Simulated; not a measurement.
Reaction (substitution at a C–C bond): `C[CH](C)[Zn][OH]` + `C[NH][ZnH]` → `C[N](C)[ZnH]` + `C[CH2][Zn][OH]`

Gas-phase electronic energies from the program, PBE0-D4/def2-TZVP geometries. CBS: MP2 limit from def2 TZ/QZ plus the TZ coupled-cluster correction, frozen cores. DFT in def2-TZVPP. B3LYP here is the variant with VWN-RPA as its local correlation; programs differ in this. HSE06 is defined as in plane-wave codes. Scalar relativity is left out up to krypton. One conformer a species, not always the lowest.

`C[CH](C)[Zn][OH]`:

Cartesian coordinates in Å:
```
C -0.501 -1.252 0.810
C -0.374 0.154 0.229
C 0.613 0.993 1.035
Zn 0.055 0.129 -1.669
O 0.534 0.033 -3.384
H -1.252 -1.853 0.292
H 0.446 -1.799 0.762
H -0.789 -1.209 1.869
H -1.358 0.635 0.291
H 0.671 2.026 0.682
H 1.624 0.578 1.000
H 0.320 1.026 2.093
H 0.010 0.538 -4.008
```

`C[NH][ZnH]`:

```xyz
8

C     0.692    0.405    0.733
N    -0.567    0.054    0.120
Zn   -0.852   -0.794   -1.453
H     0.836   -0.072    1.712
H     1.528    0.084    0.105
H     0.808    1.488    0.877
H    -1.352    0.341    0.682
H    -1.094   -1.506   -2.775
```

`C[N](C)[ZnH]`:

```xyz
11

C    -0.956    0.906    0.041
N     0.207    0.066    0.102
C    -0.014   -1.214   -0.514
Zn    1.776    0.563    0.867
H    -0.776    1.876    0.512
H    -1.270    1.102   -0.998
H    -1.821    0.451    0.552
H    -0.282   -1.118   -1.579
H     0.879   -1.844   -0.461
H    -0.834   -1.768   -0.029
H     3.091    0.980    1.508
```

`C[CH2][Zn][OH]`:

Cartesian coordinates in Å:
```
C 0.473 -0.071 -1.419
C 0.661 -0.507 0.032
Zn -0.554 0.298 1.303
O -1.574 1.100 2.524
H 0.603 1.007 -1.542
H 1.196 -0.559 -2.081
H -0.523 -0.318 -1.795
H 0.556 -1.593 0.119
H 1.678 -0.279 0.369
H -2.514 0.921 2.489
```

| level | ΔE (kJ/mol) | difference from CCSD(T)/CBS |
| --- | --- | --- |
| PBE-D4 | 17.6 | -4.4 |
| revPBE-D4 | 16.8 | -5.2 |
| BLYP-D4 | 15.9 | -6.1 |
| B3LYP-D4 | 17.1 | -4.9 |
| HSE06-D4 | 18.7 | -3.3 |
| CAM-B3LYP-D4 | 17.5 | -4.5 |
| PBE-QIDH | 20.2 | -1.8 |
| revPBE | 17.8 | -4.2 |
| BLYP | 16.0 | -6.0 |
| r2SCANh | 18.9 | -3.1 |
| LC-ωPBE | 20.3 | -1.7 |
| MP2/def2-SVP | 14.7 | -7.3 |
| MP2/def2-TZVPP | 21.7 | -0.3 |
| CCSD/def2-TZVPP | 20.2 | -1.8 |
| MP2/def2-QZVPP | 22.8 | 0.8 |
| HF/CBS(def2) | 17.4 | -4.6 |
| CCSD(T)/CBS | 22.0 | 0 |

Largest T1 diagnostic among the species: 0.015.

Leaving LDA and LC-ωPBE aside and taking each functional with its dispersion term where it has one, the values spread over 4.3 kJ/mol, from BLYP-D4 to PBE-QIDH. At CCSD(T), def2-SVP lies −9.5 kJ/mol from the extrapolated value and def2-TZVPP −1.9 kJ/mol.

CCSD(T)/CBS has its own doubt, a few kJ/mol, so smaller differences from it don't rank the levels.

Wall times of runs on species here (8 to 13 atoms): revPBE-D4/def2-TZVPP single point (4 runs), 1.1 to 3.7 s each; PBE-D4/def2-TZVPP single point (4 runs), 1.4 to 4.5 s each; LC-wPBE/def2-TZVPP single point (4 runs), 1.4 to 4.7 s each; CAM-B3LYP-D4/def2-TZVPP single point (4 runs), 1.9 to 7 s each; B3LYP-D4/def2-TZVPP single point (4 runs), 2.5 to 9.5 s each; PBE0-D4/def2-TZVP vibrational analysis (4 runs), 59 s to 5.4 min each. They ran on 2 to 4 threads of various Arm Neoverse and Intel Xeon processors. The hosts were shared with other jobs. The program was a development build.
